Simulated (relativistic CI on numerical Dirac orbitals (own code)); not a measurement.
## Forbidden lines of Bk⁹⁺

These numbers are calculated, not measured: Dirac-Coulomb-Breit CI, orbitals from a KLI potential per configuration, QED by a radiative potential, unscaled Slater integrals (own radial code, finite nucleus).

Configurations in the expansion (outside the closed core [Xe] 4f14 5d10 6s2): 5f⁶6p², 5f⁸, 5f⁷6d, 5f⁷7s, 5f⁶7s². The list is cut by size and lacks configurations that can hold low levels.

```
λ vac (Å)            Lower            Upper  Type   A (s⁻¹)  log gf
   2365.2   5f⁶6p² ⁷F2 [3]  5f⁶6p² ⁵H3 [29]    M1  8.35e+01   -6.31
   2567.1   5f⁶6p² ⁷F3 [4]  5f⁶6p² ⁵G4 [33]    M1  6.88e+01   -6.21
   2653.5   5f⁶6p² ⁷F3 [4]  5f⁶6p² ⁵H3 [29]    M1  2.80e+01   -6.68
   2841.8   5f⁶6p² ⁷F4 [5]  5f⁶6p² ⁵G4 [33]    M1  4.90e+01   -6.27
   2873.1   5f⁶6p² ⁷F4 [5]  5f⁶6p² ⁵K5 [32]    M1  5.88e+01   -6.10
   2919.2   5f⁶6p² ⁷F3 [4]  5f⁶6p² ⁵G2 [22]    M1  1.11e+02   -6.15
   2983.2   5f⁶6p² ⁷F1 [2]  5f⁶6p² ⁵G2 [11]    M1  1.30e+02   -6.06
   3086.2   5f⁶6p² ⁷F4 [5]  5f⁶6p² ⁵G3 [26]    M1  2.34e+02   -5.63
   3148.1   5f⁶6p² ⁷F5 [6]  5f⁶6p² ⁵K5 [32]    M1  6.30e+01   -5.99
   3202.9   5f⁶6p² ⁷F5 [6]  5f⁶6p² ⁵K6 [30]    M1  4.82e+01   -6.02
   3389.6   5f⁶6p² ⁷F2 [3]  5f⁶6p² ⁵H3 [12]    M1  8.90e+01   -5.97
   3552.7   5f⁶6p² ⁷F6 [8]  5f⁶6p² ⁵H7 [27]    M1  2.65e+01   -6.12
   3590.9   5f⁶6p² ⁷F2 [3]  5f⁶6p² ⁵G2 [11]    M1  5.04e+01   -6.31
   3723.1   5f⁶6p² ⁷F3 [4]  5f⁶6p² ⁵H4 [16]    M1  5.32e+01   -6.00
   3809.0   5f⁶6p² ⁷F5 [6]  5f⁶6p² ⁵G4 [20]    M1  2.57e+01   -6.30
   3866.0   5f⁶6p² ⁷F6 [8]  5f⁶6p² ⁵G5 [23]    M1  6.49e+01   -5.80
   3998.9   5f⁶6p² ⁷F3 [4]  5f⁶6p² ⁷F2 [13]    M1  1.71e+02   -5.69
   4014.7   5f⁶6p² ⁷F3 [4]  5f⁶6p² ⁵H3 [12]    M1  6.77e+01   -5.94
   4330.3   5f⁶6p² ⁷F4 [5]  5f⁶6p² ⁵H4 [16]    M1  8.51e+01   -5.67
   4460.8   5f⁶6p² ⁷F4 [5]  5f⁶6p² ⁵I5 [14]    M1  2.70e+01   -6.05
   4708.3   5f⁶6p² ⁷F2 [3]   5f⁶6p² ⁵D1 [9]    M1  2.45e+02   -5.61
   4837.1   5f⁶6p² ⁷F6 [8]  5f⁶6p² ⁵L6 [17]    M1  3.37e+01   -5.81
   5160.8   5f⁶6p² ⁷F5 [6]  5f⁶6p² ⁵I5 [14]    M1  7.63e+01   -5.47
   5251.3   5f⁶6p² ⁵D1 [9]  5f⁶6p² ⁵D0 [25]    M1  3.50e+02   -5.84
   5643.6   5f⁶6p² ⁷F1 [2]   5f⁶6p² ⁷F0 [7]    M1  3.23e+02   -5.81
   6929.4  5f⁶6p² ⁵G2 [11]  5f⁶6p² ⁵H3 [29]    M1  6.85e+01   -5.46
   8072.1  5f⁶6p² ⁵I5 [14]  5f⁶6p² ⁵K5 [32]    M1  5.69e+01   -5.21
   9030.7  5f⁶6p² ⁵L6 [10]  5f⁶6p² ⁵L6 [17]    M1  7.15e+01   -4.94
  10416.6   5f⁶6p² ⁷F6 [8]  5f⁶6p² ⁵L6 [10]    M1  2.61e+01   -5.26
  11881.1  5f⁶6p² ⁵L6 [10]  5f⁶6p² ⁵L7 [15]    M1  2.42e+01   -5.11
```

Terms are leading LS components. Brackets give the number of a level in order of energy, since labels repeat. The list gives strong lines, with weight on those to low levels, among the lowest 400 of 8559 levels, so that lines to higher ones, which can be the strongest, are missing. Levels whose partners in the same complex of configurations lie outside the list can be far off, and so can their lines. Rates are taken at the computed energies, electric ones in the length gauge.

At this charge energies of transitions that change n are usually good to better than 1 %, and those within a shell (Δn = 0) to a few per cent. Terms inside the open d or f shell come out 10 to 20 % too wide with unscaled integrals. Levels and lines within the n = 5 or 6 shells can be off by up to 10 % or somewhat more, and those that change n by about 2 %, since core polarisation is missing.

LS names give the leading component of a level, which can be under half, so a name can repeat, a term be missing and a line seem to break the LS rules.

Time and hardware: the run behind this took 38 s of wall time on one thread (processor not recorded).
